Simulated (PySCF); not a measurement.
Predicted microwave data (HF/6-31G* geometry optimisation, gas phase (PySCF 2.14.0)) for one isomer of C4H7O2P:

- Rotational constants: A = 3810, B = 1499, C = 1451 MHz
- Dipole components: |μa| = 2.15 D, |μb| = 1.34 D, |μc| = 0.55 D
- Inertial defect: -121.58 u·Å²
- κ: -0.96

Problem. Which structure is it? (One computed conformer of each.)
A. `[CH:1]#[C:2][CH2:3][P@@:4]([CH3:5])(=[O:6])[OH:7]` with C2–C3–P4–C5 53°, C3–P4–O7–H -117°
B. `[CH3:1][C:2]#[C:3][P@@:4]([CH3:5])(=[O:6])[OH:7]` with C3–P4–O7–H -101°

Solution. A. It is C#CC[P@@](C)(=O)O, a near-prolate asymmetric top, point group C1. The candidates at the same level (rigid rotor, commonest isotopes):

| SMILES | A (MHz) | B (MHz) | C (MHz) | μa (D) | μb (D) | μc (D) | Δ (u·Å²) | point group | rotor |
| --- | --- | --- | --- | --- | --- | --- | --- | --- | --- |
| CC#C[P@@](C)(=O)O | 4063 | 1169 | 1143 | 2.85 | 1.84 | 1.99 | -114.50 | C1 | near-prolate asymmetric top |
| C#CC[P@@](C)(=O)O | 3810 | 1499 | 1451 | 2.15 | 1.34 | 0.55 | -121.58 | C1 | near-prolate asymmetric top |

`CC#C[P@@](C)(=O)O` has B 22 % too low. No structure here is proved a minimum.

Cost: of two timed runs behind this (HF/6-31G* geometry optimisation; inputs of 14 atoms), the shorter took 9.8 s of wall time and the longer 31 s, on one thread of Arm Neoverse V1 or Intel Xeon 6975P-C. The hosts were shared with other jobs.
